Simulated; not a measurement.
Reactions of `C[O][Ge][Cl]`.

Program: an electronic-structure code. Geometries: PBE0-D4/def2-TZVP. ΔE: electronic, gas phase. CBS: MP2 limit from def2 TZ/QZ plus the TZ coupled-cluster correction, frozen cores. This one scheme is used for every species. Functionals use def2-TZVPP. Elements past krypton have def2 core potentials. For Br, Ge, In, Mg, Sc, Se, Sn outer-core shells are correlated without core-valence functions, which leaves a few kJ/mol of doubt a bond. Scalar relativity is left out up to krypton. Each species was taken in one conformer, which may not be the lowest.

```csv
reaction,B2PLYP (kJ/mol),CCSD(T)/CBS(def2) (kJ/mol)
`C[O][Ge][Cl]` + `C[N](C)[In]([Cl])[Cl]` → `C[N](C)[Ge][Cl]` + `C[O][In]([Cl])[Cl]`,6,6
`C[O][Ge][Cl]` + `C[O][GeH]([F])[SeH]` → `C[O][Ge][F]` + `C[O][GeH]([Cl])[SeH]`,-4,-6
`C[O][Ge][Cl]` + `C[S][Al]([Cl])[Cl]` → `C[O][Ge][S]C` + `[Cl][Al]([Cl])[Cl]`,-8,-9
`C[O][Ge][Cl]` + `C[O][SnH2][SeH]` → `C[O][SnH]([CH3])[SeH]` + `[OH][Ge][Cl]`,-87,-96
`C[O][Ge][Cl]` + `CC(C)[O][Al]([CH3])[F]` → `CC(C)[O][Ge][Cl]` + `C[O][Al]([CH3])[F]`,8,6
`C[O][Ge][Cl]` + `[CH3][Al]([F])[F]` → `[F][Ge][Cl]` + `C[O][Al]([CH3])[F]`,33,38
`C[O][Ge][Cl]` + `[OH][Sc]([Cl])[Cl]` → `[Cl][Ge][Cl]` + `C[O][Sc]([OH])[Cl]`,10,11
`C[O][Ge][Cl]` + HBr → `[Cl][Ge][Br]` + CH₃OH,-28,-29
`C[O][Ge][Cl]` + `C[S][Mg][SH]` → `C[O][Ge][SH]` + `C[S][Mg][Cl]`,-24,-25
`C[O][Ge][Cl]` + `CCCCO` → `CCCCOC` + `[OH][Ge][Cl]`,-15,-15
```

Largest T1 diagnostic: 0.015, for `C[O][Sc]([OH])[Cl]`.

Wall times of runs on species here (2 to 18 atoms): PBE0-D4/def2-TZVPP single point (29 runs), 0.5 to 31 s each on 2 to 4 threads, plus one NVIDIA H100 GPU for 5 of the runs; PBE0-D4/def2-TZVP vibrational analysis (22 runs), 3.5 s to 8.3 min each on 2 to 4 threads, plus one NVIDIA H100 GPU for one of the runs. They ran on various AMD EPYC, Arm Neoverse and Intel Xeon processors (where recorded). Some hosts and some GPUs were shared, and the program was a development build.
